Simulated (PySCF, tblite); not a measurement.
Isomers of C3H14NPSi3, one GFN2-xTB conformer each. Single-point energies are computed at PBE0/pcSseg-1 (PySCF, gas phase, no added dispersion term), electronic only.

Problem. Rank them by PBE0/pcSseg-1 energy, lowest first (kJ/mol).
A. `[PH2:1][Si@H:2]1[CH2:3][CH2:4][CH2:5][SiH2:6][NH:7][SiH2:8]1` with H–P1–Si2–C3 -83° and -175°, P1–Si2–C3–C4 -160°, Si2–C3–C4–C5 -72°, C3–C4–C5–Si6 83°, C4–C5–Si6–N7 -89°
B. `[PH2:1][Si@H:2]1[CH2:3][CH2:4][CH2:5][NH:6][SiH2:7][SiH2:8]1` with H–P1–Si2–C3 -81° and -173°, P1–Si2–C3–C4 -167°, Si2–C3–C4–C5 -64°, C3–C4–C5–N6 94°, C4–C5–N6–Si7 -124°

Solution. A (0.0), B (85.4).

GFN2-xTB itself gives, in the same order: 0.0, 88.5. Both levels put the same isomer lowest.

Problem. Which frontier levels, dipoles and rotational constants go with these structures?

Solution. 
| SMILES | HOMO (eV, PBE0/pcSseg-1) | LUMO (eV) | dipole (D) | A, B, C (MHz) |
| --- | --- | --- | --- | --- |
| P[Si@H]1CCC[SiH2]N[SiH2]1 | -7.05 | -0.56 | 1.54 | 1504, 663.5, 496.1 |
| P[Si@H]1CCCN[SiH2][SiH2]1 | -6.68 | -0.54 | 1.96 | 1493, 649.7, 483.9 |

Problem. What happens when harmonic zero-point energies from GFN2-xTB frequencies are added?

Solution. 
```tsv
SMILES	ZPE (kJ/mol)	electronic (kJ/mol)	with ZPE (kJ/mol)
P[Si@H]1CCC[SiH2]N[SiH2]1	414.5	0.0	0.0
P[Si@H]1CCCN[SiH2][SiH2]1	416.3	85.4	87.3
```

The zero-point energies span 1.8 kJ/mol. The order is unchanged.

Wall-clock times with 22 atoms in the input: PBE0/pcSseg-1 NMR shielding in PySCF (2 runs), 99 s to 1.7 min each. They ran on one thread of Arm Neoverse N1. The hosts were shared, so the times are rough.
